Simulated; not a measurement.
Isoelectronic series with 3 electrons, each ion in its NIST ground configuration. Calculated with a radial shooting solver on a logarithmic mesh with Libxc functionals: Dirac Kohn-Sham, PBE, spin-unpolarised, spherical densities, finite nucleus; Fermi nuclear charge, rms radius of each element as measured or else 0.836 A^(1/3) + 0.57 fm. Total energies (hartree) and mean radii <r> (bohr) (* marks an orbital that is empty in some or all of the ions):

Dy63+: configuration [He] 2s1; E (hartree) -5156.5022; 2p1/2* 0.06974; 2s1/2 0.08464; 1s1/2 0.02102
Lu68+: configuration [He] 2s1; E (hartree) -6042.2036; 2p1/2* 0.06345; 2s1/2 0.07732; 1s1/2 0.01923
Os73+: configuration [He] 2s1; E (hartree) -7018.1425; 2p1/2* 0.05789; 2s1/2 0.07086; 1s1/2 0.01766
Tl78+: configuration [He] 2s1; E (hartree) -8091.9032; 2p1/2* 0.05292; 2s1/2 0.06511; 1s1/2 0.01625
Rn83+: configuration [He] 2s1; E (hartree) -9272.4697; 2p1/2* 0.04843; 2s1/2 0.05993; 1s1/2 0.01498
Pa88+: configuration [He] 2s1; E (hartree) -10571.9807; 2p1/2* 0.04433; 2s1/2 0.05521; 1s1/2 0.01382
Cm93+: configuration [He] 2s1; E (hartree) -12003.8571; 2p1/2* 0.04054; 2s1/2 0.05088; 1s1/2 0.01275
Md98+: configuration [He] 2s1; E (hartree) -13586.4147; 2p1/2* 0.03700; 2s1/2 0.04687; 1s1/2 0.01176

Run times: 8 timed runs behind this took 0.02 to 0.03 s of wall time each (median 0.02 s), on one thread (processor not recorded).
